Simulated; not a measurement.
Computed with an electronic-structure code on PBE0-D4/def2-TZVP structures; ΔE is electronic, products minus reactants. CCSD(T)/CBS is the MP2 limit (def2-TZVPP, def2-QZVPP) plus CCSD(T) − MP2 in def2-TZVPP, frozen cores. This one scheme is used for every species. DFT in def2-TZVPP. B3LYP here is the variant with VWN-RPA as its local correlation; programs differ in this. HSE06 is defined as in plane-wave codes. Scalar relativity is left out up to krypton.

Consider the formal exchange of groups at a C–C bond: `C#CCCl` + `[ZnH2]` → `Cl[CH2][ZnH]` + `C#C`.

| level | ΔE (kJ/mol) |
| --- | --- |
| PBE-D4 | -4.7 |
| r2SCAN-D4 | -7.9 |
| PBE0-D4 | -4.1 |
| HSE06-D4 | -4.3 |
| BLYP | -8.6 |
| B3LYP | -7.2 |
| CCSD/def2-TZVPP | -11.5 |
| CCSD(T)/def2-TZVPP | -12.2 |

What does CCSD(T)/CBS give? (Estimate.)

The program gave: -17.6 kJ/mol. The listed levels differ from it by 12.9, 9.7, 13.5, 13.3, 9.0, 10.4, 6.1, 5.4 kJ/mol.

Largest T1 diagnostic among the species: 0.016.

Leaving LDA and LC-ωPBE aside and taking each functional with its dispersion term where it has one, the values, not all of them listed here, spread over 13.9 kJ/mol, from B2PLYP to B97M-V. LDA lies +7.4 kJ/mol from PBE without D4. In def2-TZVPP, CCSD(T) changes the Hartree–Fock value by −9.3 kJ/mol (the triples alone add −0.7 kJ/mol) and MP2 by −9.7 kJ/mol. At CCSD(T), def2-SVP lies +13.1 kJ/mol from the extrapolated value and def2-TZVPP +5.4 kJ/mol.

Wall-clock times of runs on species here (3 to 7 atoms): CCSD(T)/def2-SVP single point (2 runs), 0.25 to 0.95 s each; LC-wPBE/def2-TZVPP single point (3 runs), 1 to 2.2 s each; MP2/def2-QZVPP single point, 8.5 s; PBE0-D4/def2-TZVP vibrational analysis (4 runs), 6 to 59 s each. They ran on 2 threads of Arm Neoverse V2 or Intel Xeon Platinum 8581C (where recorded). Some hosts were shared, and the program was a development build.
